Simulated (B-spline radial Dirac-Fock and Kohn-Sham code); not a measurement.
Magnetic form factor of the 4f shell of Lr⁴⁹⁺

System: Lr⁴⁹⁺ in the configuration [Kr] 4d10 4f8.

The run's input, task.json:

```json
{"items": [{
  "Z": 103,
  "q": 49,
  "cfg": [[1, 0, 2], [2, 0, 2], [2, 1, 6], [3, 0, 2], [3, 1, 6], [3, 2, 10], [4, 0, 2], [4, 1, 6], [4, 2, 10], [4, 3, 8]],
  "A": 266,
  "rrms": 5.9465,
  "do": ["scatter"],
  "s": [0.0, 0.05, 0.1, 0.15, 0.2, 0.25, 0.3, 0.35, 0.4, 0.45, 0.5, 0.6, 0.7, 0.8, 0.9, 1.0, 1.1, 1.2, 1.4, 1.6, 1.8, 2.0, 2.5, 3.0, 3.5, 4.0, 5.0, 6.0],
  "pz": [0, 0.1, 0.15, 0.21, 0.31, 0.45, 0.65, 0.95, 1.4, 2.0, 2.9, 4.3, 6.2, 9.1, 13.0, 19.0, 28.0, 41.0, 59.0, 86.0, 130.0],
  "hv_scatter": [1000, 2000, 8047.8, 10000, 17479.3, 30000, 500000, 1000000]
}]}
```

Command: `python xray_run.py task.json out`

Level of theory: configuration-average Dirac-Fock orbitals; a B-spline atomic structure program. ⟨j_K⟩ is the integral of the 4f radial density with the spherical Bessel function j_K(4πsr), s = sin θ/λ.

Hund's rules give S = 3, L = 3, J = 6 for 4f8, so g = 1.500, and the dipole approximation is F = ⟨j0⟩ + C₂⟨j2⟩ with C₂ = (2 − g)/g = 0.333.

```tsv
s (Å⁻¹)	⟨j0⟩	⟨j2⟩	⟨j4⟩	⟨j6⟩	F (dipole)
0	1.0000	0.0000	0.0000	0.0000	1.0000
0.05	0.9985	0.0006	0.0000	0.0000	0.9987
0.1	0.9942	0.0023	0.0000	0.0000	0.9950
0.15	0.9870	0.0052	0.0000	0.0000	0.9887
0.2	0.9770	0.0092	0.0000	0.0000	0.9800
0.25	0.9643	0.0142	0.0001	0.0000	0.9690
0.3	0.9489	0.0202	0.0002	0.0000	0.9557
0.35	0.9311	0.0272	0.0003	0.0000	0.9401
0.4	0.9109	0.0350	0.0005	0.0000	0.9226
0.45	0.8885	0.0435	0.0008	0.0000	0.9030
0.5	0.8642	0.0527	0.0012	0.0000	0.8817
0.6	0.8101	0.0727	0.0023	0.0000	0.8343
0.7	0.7503	0.0941	0.0041	0.0001	0.7816
0.8	0.6863	0.1161	0.0067	0.0002	0.7250
0.9	0.6200	0.1377	0.0101	0.0005	0.6658
1	0.5527	0.1582	0.0143	0.0008	0.6054
1.1	0.4861	0.1769	0.0195	0.0013	0.5450
1.2	0.4213	0.1933	0.0256	0.0021	0.4857
1.4	0.3014	0.2178	0.0398	0.0044	0.3740
1.6	0.1992	0.2300	0.0559	0.0081	0.2758
```

Radial moments of the shell: ⟨r²⟩ = 0.07896, ⟨r⁴⟩ = 0.009919, ⟨r⁶⟩ = 0.001823 in powers of bohr.

Values without a named source are computed, but for edge energies of neutral atoms, which are taken from tables.
